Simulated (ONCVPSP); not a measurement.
## Pseudopotential generation for zinc: ONCV, PBE, fully relativistic.

Zn (Z = 30), optimised norm-conserving Vanderbilt (ONCV), made with ONCVPSP 4.0.1 (PBE, fully relativistic). Core [Ar], reference 3d9 (charge +3). Waves: s scattering state at 0.17 Ha: rc 1.05 bohr, ncon 4, nbas 7, qcut 6.4 1/bohr, 1 projector; p scattering state at 0.31 Ha: rc 0.95 bohr, ncon 4, nbas 7, qcut 9.3 1/bohr, 2 projectors, debl 3 Ha; 3d: rc 0.95 bohr, ncon 5, nbas 9, qcut 17.8 1/bohr, 2 projectors, debl 0.7 Ha. Local part: polynomial inside 0.65 bohr (lpopt 5, dvloc0 0 Ha). Core correction: Teter function, fcfact 1.75, rcfact 1.8.

Open shells are filled in proportion to 2j + 1.

All-electron outer shells of the reference configuration (PBE, scalar-relativistic, ld1.x):

| shell | level (eV) | outermost node (bohr) | outermost maximum (bohr) |
| --- | --- | --- | --- |
| 3d | -50.72 | – | 0.56 |

Task: Does the generator finish with these settings?

Result: No. ONCVPSP 4.0.1 stopped with "optimize: ERROR ps0norm > uunorm, code will stop": the continuity conditions at rc already need more norm inside rc than the all-electron wave has, so norm conservation cannot be met. It happened in the s channel.

The ONCVPSP run behind this lasted 0.38 s of wall time on one thread (processor not recorded).
